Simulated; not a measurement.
`C[SiH2]N[SiH2]F` + `OC[SeH]` → `F[SiH2]OC[SeH]` + `C[SiH2]N`  (ligand exchange at the Si–N bond)

Computed with an electronic-structure code on PBE0-D4/def2-TZVP structures; ΔE is electronic, products minus reactants. CBS: MP2 limit from def2 TZ/QZ plus the TZ coupled-cluster correction, frozen cores. DFT in def2-TZVPP. For Se outer-core shells are correlated without core-valence functions, which leaves a few kJ/mol of doubt a bond. Scalar relativity is left out up to krypton. One conformer a species, not always the lowest.

```json
{"level": "PBE0-D4", "ΔE (kcal/mol)": "-5.3"}
{"level": "CCSD(T)/def2-TZVPP", "ΔE (kcal/mol)": "-6.1"}
```

Q: What does CCSD(T)/CBS give? (An estimate is asked.)

A: the program gave: -6.3 kcal/mol. The listed levels differ from it by 1.0, 0.2 kcal/mol.

Largest T1 diagnostic among the species: 0.011.

In def2-TZVPP, CCSD(T) changes the Hartree–Fock value by +1.2 kcal/mol (the triples alone add +0.2 kcal/mol) and MP2 changes it by +0.9 kcal/mol.

CCSD(T)/CBS has its own doubt, a few kJ/mol and more with outer-core shells, so smaller differences from it don't rank the levels.

Wall times of runs on species here (7 to 13 atoms): PBE0-D4/def2-TZVPP single point (4 runs), 2.1 to 3.9 s each; CCSD(T)/def2-TZVPP single point (4 runs), 44 s to 4.8 min each. They ran on 2 to 4 threads of various Arm Neoverse and Intel Xeon processors (where recorded). Some hosts were shared with other jobs. The program was a development build.
